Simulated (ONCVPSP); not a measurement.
PBEsol ONCV dataset for radium (Ra), fully relativistic all-electron reference.

Input for ONCVPSP 4.0.1:

```
# ATOM AND REFERENCE CONFIGURATION
# atsym  z   nc   nv     iexc    psfile
  Ra 88.00   13    4  -116133      upf
#
#   n    l    f
    1    0    2.00
    2    0    2.00
    2    1    6.00
    3    0    2.00
    3    1    6.00
    3    2   10.00
    4    0    2.00
    4    1    6.00
    4    2   10.00
    4    3   14.00
    5    0    2.00
    5    1    6.00
    5    2   10.00
    6    0    2.00
    6    1    6.00
    6    2    0.50
    7    0    1.50
#
# PSEUDOPOTENTIAL AND OPTIMIZATION
# lmax
    2
#
#   l,   rc,      ep,       ncon, nbas, qcut
    0    2.70    0.00    4    7    4.40
    1    2.50    0.00    3    7    4.90
    2    4.00    0.00    4    7    2.50
#
# LOCAL POTENTIAL
# lloc, lpopt,  rc(5),   dvloc0
    4    5    2.40    6.00
#
# VANDERBILT-KLEINMAN-BYLANDER PROJECTORs
# l, nproj, debl
    0    2    2.10
    1    1    0.90
    2    2    1.50
#
# MODEL CORE CHARGE
# icmod, fcfact, rcfact
    0    0.00    0.00
#
# LOG DERIVATIVE ANALYSIS
# epsh1, epsh2, depsh
   -3.00    5.00    0.02
#
# OUTPUT GRID
# rlmax, drl
    6.00    0.01
#
# TEST CONFIGURATIONS
# ncnf
    4
# nvcnf
#   n    l    f
    4
    6    0    2.00
    6    1    6.00
    6    2    0.00
    7    0    2.00
#
    4
    6    0    2.00
    6    1    6.00
    6    2    0.00
    7    0    1.00
#
    4
    6    0    2.00
    6    1    6.00
    6    2    0.00
    7    0    0.00
#
    5
    6    0    2.00
    6    1    6.00
    6    2    0.00
    7    0    1.00
    7    1    1.00
#
```

Command:

```bash
oncvpspr.x < Ra.dat > Ra.out
```

Output (shortened: citation, most of the input echo, consistency checks and plot data are left out):

```
ONCVPSP  (Optimized Norm-Conservinng Vanderbilt PSeudopotential)
relativistic version 4.0.1

#   n    l    f        energy (Ha)
    1    0    2.00    -3.8215198D+03
    2    0    2.00    -7.0155839D+02
    2    1    6.00    -5.6239427D+02    -6.7540109D+02
    3    0    2.00    -1.7396607D+02
    3    1    6.00    -1.3639824D+02    -1.6212109D+02
    3    2   10.00    -1.1204483D+02    -1.1737764D+02
    4    0    2.00    -4.2646522D+01
    4    1    6.00    -3.0841320D+01    -3.7393365D+01
    4    2   10.00    -2.1181766D+01    -2.2398249D+01
    4    3   14.00    -9.8238482D+00    -1.0126310D+01
    5    0    2.00    -8.8581477D+00
    5    1    6.00    -5.4647289D+00    -6.9053936D+00
    5    2   10.00    -2.4349575D+00    -2.6391964D+00
    6    0    2.00    -1.2692413D+00
    6    1    6.00    -5.4720033D-01    -7.5415000D-01
    6    2    0.50    -4.1456847D-02    -4.9739624D-02
    7    0    1.50    -1.1809563D-01

Reference configufation results
  iterations    24
  all-electron total energy (Ha)   -2.50438801D+04

Begin loop to  construct optimized pseudo wave functions
and semi-local pseudopoentials for all angular momenta

Calculating optimized projector #   1

 for l=   0

    Fraction of norm inside rc  0.955807
    Optimizing pswf for qcut=   4.40 a_B^-1,  ecut=   9.67 Ha
    Residual kinetic energy error=  5.11D-06 Ha

    Energy error per electron        Cutoff
         Ha          eV             Ha
         0.01000     0.27211        4.80
         0.00100     0.02721        6.69
         0.00010     0.00272        8.24
         0.00001     0.00027        9.57

Calculating optimized projector #   2

 for l=   0

    Fraction of norm inside rc  0.070694
    Optimizing pswf for qcut=   4.40 a_B^-1,  ecut=   9.67 Ha
    Residual kinetic energy error=  7.92D-06 Ha

    Energy error per electron        Cutoff
         Ha          eV             Ha
         0.01000     0.27211        3.15
         0.00100     0.02721        6.28
         0.00010     0.00272        8.14
         0.00001     0.00027        9.67

Calculating optimized projector #   1

 for l=   1

    Fraction of norm inside rc  0.711342
    Optimizing pswf for qcut=   4.90 a_B^-1,  ecut=  12.02 Ha
    Residual kinetic energy error=  3.11D-06 Ha

    Energy error per electron        Cutoff
         Ha          eV             Ha
         0.01000     0.27211        4.93
         0.00100     0.02721        8.00
         0.00010     0.00272        9.75
         0.00001     0.00027       11.46

Calculating optimized projector #   1

 for l=   1

    Fraction of norm inside rc  0.831628
    Optimizing pswf for qcut=   4.90 a_B^-1,  ecut=  12.02 Ha
    Residual kinetic energy error=  3.30D-06 Ha

    Energy error per electron        Cutoff
         Ha          eV             Ha
         0.01000     0.27211        3.13
         0.00100     0.02721        7.24
         0.00010     0.00272        9.50
         0.00001     0.00027       11.41

   Wellstate for l =  2  n =  9 kap= -3
     eigenvalue =   1.4585
     asymptotic potential =   1.9585
     half-point radius =  7.2583

Calculating optimized projector #   1

 for l=   2

    Fraction of norm inside rc  0.480967
    Optimizing pswf for qcut=   2.50 a_B^-1,  ecut=   3.13 Ha
    Residual kinetic energy error=  3.03D-04 Ha

    Energy error per electron        Cutoff
         Ha          eV             Ha
         0.01000     0.27211        1.85
         0.00100     0.02721        2.68
         0.00010     0.00272        4.87
         0.00001     0.00027        9.94

Calculating optimized projector #   2

 for l=   2

    Fraction of norm inside rc  0.253879
    Optimizing pswf for qcut=   2.50 a_B^-1,  ecut=   3.13 Ha
    Residual kinetic energy error=  1.05D-02 Ha

    Energy error per electron        Cutoff
         Ha          eV             Ha
         0.01000     0.27211        3.16
         0.00100     0.02721        4.75
         0.00010     0.00272       11.63
         0.00001     0.00027       13.96

   Wellstate for l =  2  n =  9 kap=  2
     eigenvalue =   1.4503

Calculating optimized projector #   1

 for l=   2

    Fraction of norm inside rc  0.538656
    Optimizing pswf for qcut=   2.50 a_B^-1,  ecut=   3.13 Ha
    Residual kinetic energy error=  5.06D-04 Ha

    Energy error per electron        Cutoff
         Ha          eV             Ha
         0.01000     0.27211        2.03
         0.00100     0.02721        2.85
         0.00010     0.00272        6.06
         0.00001     0.00027       10.49

Calculating optimized projector #   2

 for l=   2

    Fraction of norm inside rc  0.256022
    Optimizing pswf for qcut=   2.50 a_B^-1,  ecut=   3.13 Ha
    Residual kinetic energy error=  1.57D-02 Ha

    Energy error per electron        Cutoff
         Ha          eV             Ha
         0.01000     0.27211        3.38
         0.00100     0.02721        6.57
         0.00010     0.00272       12.69
         0.00001     0.00027       14.60

Construct Vanderbilt / Kleinmman-Bylander projectors

B matrix Hermiticity error, ll=  0  kap= -1
   1   2    8.0106D-05

  Orthonormal projector coefficients -3.2210E+00 -1.2817E+00

B matrix Hermiticity error, ll=  2  kap= -3
   1   2    3.6245D-05

  Orthonormal projector coefficients -1.8339E+00 -1.2074E+00

B matrix Hermiticity error, ll=  2  kap=  2
   1   2    3.9631D-05

  Orthonormal projector coefficients -1.8369E+00 -5.5380E-01

 Orthonormal scalar projector coefficients, l =  1
 -2.4505E+00 -2.7515E-02

 Orthonormal spin-orbit projector coefficients, l =  1
  6.5809E-01 -2.0491E-01

 Orthonormal scalar projector coefficients, l =  2
 -1.8326E+00 -9.3711E-01 -1.0687E-02 -6.5177E-04

 Orthonormal spin-orbit projector coefficients, l =  2
 -2.8784E-01  3.9430E-02 -2.8358E-02  1.6519E-02

Pseudoatom total energy  -24.277712

Diagnostic tests using Vanderbilt-Kleinman-Bylander pseudopotentials
  relativistic with J = L +/- 1/2 projectors

   l  kap   rcore       rmatch      e in        delta e    norm test   slope test

   0  -1   2.7143959   2.7968108  -1.2692413  -0.0000002   1.0001321   1.0001269
   0  -1   2.7143959   2.7968108  -0.1180956   0.0000007   1.0000165   1.0000140

   1  -2   2.5113049   2.5875535  -0.5472003   0.0000054   0.9999993   1.0000270
   1   1   2.5113049   2.5875535  -0.7541500   0.0000104   1.0000039   1.0000187

   2  -3   4.0044413   4.1260248  -0.0414568  -0.0000001   1.0000072   1.0000099
   2   2   4.0044413   4.1260248  -0.0497396   0.0000002   1.0000115   1.0000051
   2  -3   4.0044413   4.1260248   1.4585432   0.0000026   1.0000522   1.0000522
   2   2   4.0044413   4.1260248   1.4454517   0.0000022   1.0000563   1.0000563

Diagnostic tests using Vanderbilt-Kleinman-Bylander pseudopotentials
  relativistic with scalar and spin-orbit non-local projectors

   l  kap   rcore       rmatch      e in        delta e    norm test   slope test

   0  -1   2.7143959   2.7968108  -1.2692413  -0.0000002   1.0001321   1.0001269
   0  -1   2.7143959   2.7968108  -0.1180956   0.0000007   1.0000165   1.0000140

   1  -2   2.5113049   2.5875535  -0.5472003   0.0000054   0.9999993   1.0000270
   1   1   2.5113049   2.5875535  -0.7541500   0.0000104   1.0000039   1.0000187

   2  -3   4.0044413   4.1260248  -0.0414568   0.0000473   1.0000165   1.0019305
   2   2   4.0044413   4.1260248  -0.0497396   0.0000588   0.9999586   1.0015434
   2  -3   4.0044413   4.1260248   1.4585432   0.0001438   1.0001283   1.0001283
   2   2   4.0044413   4.1260248   1.4454517   0.0001303   1.0001325   1.0001325

Ghost test for J = L + 1/2

 Testing for bound ghosts
   n   l    E NL Schr. Eq   E Basis Diag.   E Cutoff

   1   0       -1.269241       -1.269230     25.89
   2   0       -0.118095       -0.103108     25.89

   2   1       -0.547195       -0.547138     24.65

   3   2       -0.041457       -0.040192     16.06

 Testing for highly-localized positive-energy ghosts
       l    <radius>/rc     E Basis Diag.   E Cutoff

Ghost test for J = L - 1/2

 Testing for bound ghosts
   n   l    E NL Schr. Eq   E Basis Diag.   E Cutoff

   1   0       -1.269241       -1.269230     25.89
   2   0       -0.118095       -0.103108     25.89

   2   1       -0.754140       -0.754129     24.65

   3   2       -0.049739       -0.048853     16.06

 Testing for highly-localized positive-energy ghosts
       l    <radius>/rc     E Basis Diag.   E Cutoff

Test configuration 0

   n   l kap    f        eae           eps        diff
   1   0  -1  2.0000-3821.51976246
   2   0  -1  2.0000 -701.55839313
   2   1  -2  4.0000 -562.39426743
   2   1   1  2.0000 -675.40109290
   3   0  -1  2.0000 -173.96606801
   3   1  -2  4.0000 -136.39824093
   3   1   1  2.0000 -162.12108923
   3   2  -3  6.0000 -112.04482674
   3   2   2  4.0000 -117.37763659
   4   0  -1  2.0000  -42.64652227
   4   1  -2  4.0000  -30.84132036
   4   1   1  2.0000  -37.39336463
   4   2  -3  6.0000  -21.18176582
   4   2   2  4.0000  -22.39824886
   4   3  -4  8.0000   -9.82384824
   4   3   3  6.0000  -10.12631037
   5   0  -1  2.0000   -8.85814769
   5   1  -2  4.0000   -5.46472892
   5   1   1  2.0000   -6.90539365
   5   2  -3  6.0000   -2.43495752
   5   2   2  4.0000   -2.63919643
   6   0  -1  2.0000   -1.26924131   -1.26924147   -1.59E-07
   6   1  -2  4.0000   -0.54720033   -0.54719490    5.43E-06
   6   1   1  2.0000   -0.75415000   -0.75413961    1.04E-05
   6   2  -3  0.3000   -0.04145685   -0.04145698   -1.29E-07
   6   2   2  0.2000   -0.04973962   -0.04973939    2.32E-07
   7   0  -1  1.5000   -0.11809563   -0.11809494    6.92E-07

    Total energies and differences
      AE_ref= -2.50438801E+04  AE_tst= -2.50438801E+04  dif=  0.00E+00
      PS_ref= -2.42777123E+01  PS_tst= -2.42777123E+01  dif=  2.95E-13
      PSP excitation error= -2.95E-13

Test configuration 1

   n   l kap    f        eae           eps        diff
   1   0  -1  2.0000-3821.52818908
   2   0  -1  2.0000 -701.56758787
   2   1  -2  4.0000 -562.40346841
   2   1   1  2.0000 -675.41021074
   3   0  -1  2.0000 -173.97523457
   3   1  -2  4.0000 -136.40740494
   3   1   1  2.0000 -162.13025521
   3   2  -3  6.0000 -112.05403962
   3   2   2  4.0000 -117.38685406
   4   0  -1  2.0000  -42.65564808
   4   1  -2  4.0000  -30.85045244
   4   1   1  2.0000  -37.40249192
   4   2  -3  6.0000  -21.19091359
   4   2   2  4.0000  -22.40739486
   4   3  -4  8.0000   -9.83299391
   4   3   3  6.0000  -10.13545565
   5   0  -1  2.0000   -8.86733289
   5   1  -2  4.0000   -5.47395597
   5   1   1  2.0000   -6.91458912
   5   2  -3  6.0000   -2.44436929
   5   2   2  4.0000   -2.64857531
   6   0  -1  2.0000   -1.27880983   -1.27788649    9.23E-04
   6   1  -2  4.0000   -0.55529805   -0.55508687    2.11E-04
   6   1   1  2.0000   -0.76306333   -0.76256913    4.94E-04
   6   2  -3  0.0000   -0.04530076   -0.04530076    0.00E+00
   6   2   2  0.0000   -0.05398324   -0.05398324    0.00E+00
   7   0  -1  2.0000   -0.12150954   -0.12148059    2.90E-05

    Total energies and differences
      AE_ref= -2.50438801E+04  AE_tst= -2.50439167E+04  dif= -3.65E-02
      PS_ref= -2.42777123E+01  PS_tst= -2.43142265E+01  dif= -3.65E-02
      PSP excitation error= -1.28E-05

Test configuration 2

   n   l kap    f        eae           eps        diff
   1   0  -1  2.0000-3821.73963660
   2   0  -1  2.0000 -701.77878346
   2   1  -2  4.0000 -562.61464742
   2   1   1  2.0000 -675.62141015
   3   0  -1  2.0000 -174.18637295
   3   1  -2  4.0000 -136.61853582
   3   1   1  2.0000 -162.34139665
   3   2  -3  6.0000 -112.26517386
   3   2   2  4.0000 -117.59799042
   4   0  -1  2.0000  -42.86669393
   4   1  -2  4.0000  -31.06147150
   4   1   1  2.0000  -37.61353611
   4   2  -3  6.0000  -21.40191988
   4   2   2  4.0000  -22.61840938
   4   3  -4  8.0000  -10.04399374
   4   3   3  6.0000  -10.34645961
   5   0  -1  2.0000   -9.07801459
   5   1  -2  4.0000   -5.68445769
   5   1   1  2.0000   -7.12521670
   5   2  -3  6.0000   -2.65457139
   5   2   2  4.0000   -2.85883351
   6   0  -1  2.0000   -1.48778033   -1.48713310    6.47E-04
   6   1  -2  4.0000   -0.76126036   -0.76100260    2.58E-04
   6   1   1  2.0000   -0.97093366   -0.97051676    4.17E-04
   6   2  -3  0.0000   -0.21994396   -0.21994396    0.00E+00
   6   2   2  0.0000   -0.23236961   -0.23236961    0.00E+00
   7   0  -1  1.0000   -0.28316968   -0.28311602    5.37E-05

    Total energies and differences
      AE_ref= -2.50438801E+04  AE_tst= -2.50437157E+04  dif=  1.64E-01
      PS_ref= -2.42777123E+01  PS_tst= -2.41133010E+01  dif=  1.64E-01
      PSP excitation error=  3.09E-05

Test configuration 3

psatom_r: WARNING lschvkbb convergence error n,l,kap,iter=   3   2  -3

ea(ii),et,emin,emax -4.510909E-02 -4.962000E-02 -4.962000E-02 -4.962000E-02

psatom_r: WARNING lschvkbb convergence error n,l,kap,iter=   3   2  -3

ea(ii),et,emin,emax -4.510909E-02 -4.059818E-02 -4.059818E-02 -4.059818E-02

psatom_r: WARNING lschvkbb convergence error n,l,kap,iter=   2   1  -2

ea(ii),et,emin,emax -5.095713E-01 -5.605284E-01 -5.605284E-01 -5.605284E-01

psatom_r: WARNING lschvkbb convergence error n,l,kap,iter=   3   2  -3

ea(ii),et,emin,emax -4.420824E-02 -4.862906E-02 -4.862906E-02 -4.862906E-02

psatom_r: WARNING lschvkbb convergence error n,l,kap,iter=   2   0  -1

ea(ii),et,emin,emax -1.192059E-01 -1.311265E-01 -1.311265E-01 -1.311265E-01
run_config_r: WARNING for fully non-local PS atom,
 WARNING no output for configuration 4

Test configuration 4

   n   l kap    f        eae           eps        diff
   1   0  -1  2.0000-3821.57904607
   2   0  -1  2.0000 -701.61834196
   2   1  -2  4.0000 -562.45419465
   2   1   1  2.0000 -675.46092784
   3   0  -1  2.0000 -174.02604231
   3   1  -2  4.0000 -136.45820779
   3   1   1  2.0000 -162.18105607
   3   2  -3  6.0000 -112.10484214
   3   2   2  4.0000 -117.43765441
   4   0  -1  2.0000  -42.70644538
   4   1  -2  4.0000  -30.90123553
   4   1   1  2.0000  -37.45328624
   4   2  -3  6.0000  -21.24169047
   4   2   2  4.0000  -22.45817524
   4   3  -4  8.0000   -9.88377140
   4   3   3  6.0000  -10.18623486
   5   0  -1  2.0000   -8.91796935
   5   1  -2  4.0000   -5.52447809
   5   1   1  2.0000   -6.96519020
   5   2  -3  6.0000   -2.49472879
   5   2   2  4.0000   -2.69896203
   6   0  -1  2.0000   -1.32880928   -1.32901465   -2.05E-04
   6   1  -2  4.0000   -0.60294650   -0.60346712   -5.21E-04
   6   1   1  2.0000   -0.81223438   -0.81264758   -4.13E-04
   6   2  -3  0.0000   -0.07645064   -0.21994396   -1.43E-01
   6   2   2  0.0000   -0.08656222   -0.23236961   -1.46E-01
   7   0  -1  1.0000   -0.14769307   -0.14802561   -3.33E-04
   7   1  -2  0.6667   -0.05505619   -0.05509221   -3.60E-05
   7   1   1  0.3333   -0.07044984   -0.06966081    7.89E-04

    Total energies and differences
      AE_ref= -2.50438801E+04  AE_tst= -2.50438310E+04  dif=  4.91E-02
      PS_ref= -2.42777123E+01  PS_tst= -2.42280742E+01  dif=  4.96E-02
      PSP excitation error= -5.02E-04
```

The run took about 7.3 s on one core of a shared server CPU.
